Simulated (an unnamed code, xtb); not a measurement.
**Ligand exchange: C2H3BrO + Cd(CH3)2 → C3H6O + Cd(CH3)Br**

Species: C2H3BrO (acetyl bromide) `CC(=O)Br`, singlet; Cd(CH3)2 (dimethylcadmium), singlet; C3H6O `CC(C)=O`, singlet; Cd(CH3)Br, singlet. The partners trade Br for CH3: C–Br and Cd–CH3 bonds give way to C–CH3 and Cd–Br.

Shapes, held fixed at every level: PBE0-D4/def2-TZVP. Programs: unnamed code, xtb 6.7.1. Electronic energies: no zero-point or thermal term.

Estimate ΔE of this reaction.

The highest level, CCSD(T)/def2-TZVPP, gives ΔE = -164.8 kJ/mol; the levels span -230.0 to -135.7. The column of differences is taken from that level and isn't an error. No measured value is set beside it here. For atoms past krypton def2 sets carry core potentials with scalar relativity. Relativity is left out for Br. Outer-core shells of Br, Cd are correlated, in sets that cover them unevenly. Core time is wall time times threads, on shared x86 and Arm servers, and rough.

```tsv
level	kind	ΔE (kJ/mol)	less CCSD(T)/def2-TZVPP	core time (sum over the molecules)
GFN0-xTB	semi-empirical	-135.7	+29.1	–
HF/def2-TZVPP	Hartree–Fock	-230.0	-65.2	–
SPW92/def2-TZVPP	LDA	-145.8	+19.0	9.6 s
PBE0-D4/def2-TZVPP	global hybrid	-169.3	-4.5	19 s
wB97M-V/def2-TZVPP	range-separated hybrid	-174.6	-9.8	77 s
CCSD(T)/def2-SVP	coupled cluster or CI	-187.2	-22.4	40 s
CCSD/def2-SVP	coupled cluster or CI	-196.0	-31.2	–
CCSD(T)/def2-TZVPP	coupled cluster or CI	-164.8	0.0	12 min
```

Cost: 37 timed runs behind this, on 1 to 4 threads of various AMD EPYC and Intel Xeon processors (where recorded). Of these: CCSD(T)/def2-TZVPP single point in the unnamed code (4 runs, 6 to 10 atoms), 32 s to 1.9 min each on 2 to 4 threads. Some hosts were shared, so the times are rough. The unnamed code was a development build.
